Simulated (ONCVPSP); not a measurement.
## Cutoff test, Gd, ONCV

- Element: Gd (Z = 64)
- Generator: ONCVPSP 4.0.1
- Type: optimised norm-conserving Vanderbilt (ONCV)
- Functional: Wu-Cohen
- Relativity: scalar-relativistic
- Frozen core: [Xe]
- Valence charge: 10
- Reference configuration: 4f7 5d1 6s2
- Partial waves: 6s: rc 2.60 bohr, ncon 3, nbas 7, qcut 2.5 1/bohr, 1 projector; p scattering state at 0.02 Ha: rc 3.95 bohr, ncon 5, nbas 9, qcut 1.7 1/bohr, 3 projectors, debl 0.4 Ha; 5d: rc 3.75 bohr, ncon 3, nbas 8, qcut 4.8 1/bohr, 1 projector; 4f: rc 0.95 bohr, ncon 5, nbas 9, qcut 19.3 1/bohr, 2 projectors, debl 1.3 Ha
- Local potential: polynomial inside 0.90 bohr (lpopt 5, dvloc0 2 Ha)
- Core correction: Teter function, fcfact 3.75, rcfact 1.4

In the p channel the program set the typed energies aside and used 0.050, 0.450, 0.850 Ha.

Problem. For each optimised wave give the share of its norm inside rc, the residual kinetic energy above qcut (Ha) and the cutoffs (Ha) for errors of 10, 1, 0.1 and 0.01 mHa per electron.

Solution.

| wave | norm inside rc | residual KE | 10 mHa | 1 mHa | 0.1 mHa | 0.01 mHa |
| --- | --- | --- | --- | --- | --- | --- |
| 6s | 0.141 | 7.0e-04 | 1.0 | 1.9 | 19.5 | 26.3 |
| p projector 1 | 0.092 | 3.8e-04 | 0.3 | 1.0 | 2.0 | 9.8 |
| p projector 2 | 0.344 | 1.8e-02 | 1.6 | 9.1 | 19.8 | 22.4 |
| p projector 3 | 0.202 | 4.4e-02 | 2.1 | 7.5 | 25.3 | 28.6 |
| 5d | 0.791 | 1.5e-09 | 4.8 | 6.4 | 7.7 | 8.7 |
| 4f | 0.675 | 8.7e-06 | 135.7 | 155.5 | 171.7 | 186.5 |
| f projector 2 | 0.056 | 1.8e-06 | 114.7 | 141.0 | 161.2 | 176.4 |

The occupied waves need 155 Ha and 172 Ha for 1 and 0.1 mHa. Note: ghosts flagged at negative energy: s at -473.6 eV, s at -88.8 eV, p at -316.0 eV, p at -20.6 eV; GHOST(+) flagged for p at 68.4 eV, d at 80.2 eV, p at 198.3 eV, p at 458.2 eV. A true bound ghost makes a file unfit for plane-wave use. 2 of 4 tests not solved or not reliable.

Time and hardware: the ONCVPSP run behind this needed 7.4 s of wall time on one thread (processor not recorded).
